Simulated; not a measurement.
Ac, configuration [Rn] 6d1 7s2 (the NIST ground configuration). Method: Dirac Kohn-Sham, SOGGA, spin-unpolarised, spherical densities, finite nucleus; open shells are shared between the two j in proportion to 2j + 1; Fermi nuclear charge, rms radius 5.6697 fm; computed with a radial shooting solver on a logarithmic mesh with Libxc functionals.

Radial electron density D(r) = 4 pi r^2 rho(r):

```
   r/bohr * D(r) (the largest magnitude, 171, reaches the edge; | marks zero)
 0.001105 |      *
 0.001546 |          *
 0.002146 |               *
 0.003003 |                      *
 0.004202 |                              *
  0.00588 |                                      *
 0.008228 |                                          *
  0.01151 |                                          *
  0.01611 |                                      *
  0.02255 |                                       *
   0.0313 |                                               *
   0.0438 |                                                      *
  0.06129 |                                                *
  0.08576 |                                            *
     0.12 |                                                    *
   0.1679 |                                        *
    0.235 |                               *
   0.3288 |                                    *
   0.4565 |                    *
   0.6388 |           *
   0.8939 |       *
    1.251 |   *
     1.75 | *
    2.449 |*
    3.427 *
    4.796 *
    6.658 *
    9.316 *
    13.04 *
```

D(r) has 4 maxima, at r = 0.00935, 0.0441, 0.123, 0.308 bohr, and minima at 0.0189, 0.0779, 0.220 bohr, inside which lie 2.05, 10.93, 30.19 electrons.

Timing: the calculation behind this needed 0.23 s of wall time on one thread (processor not recorded).
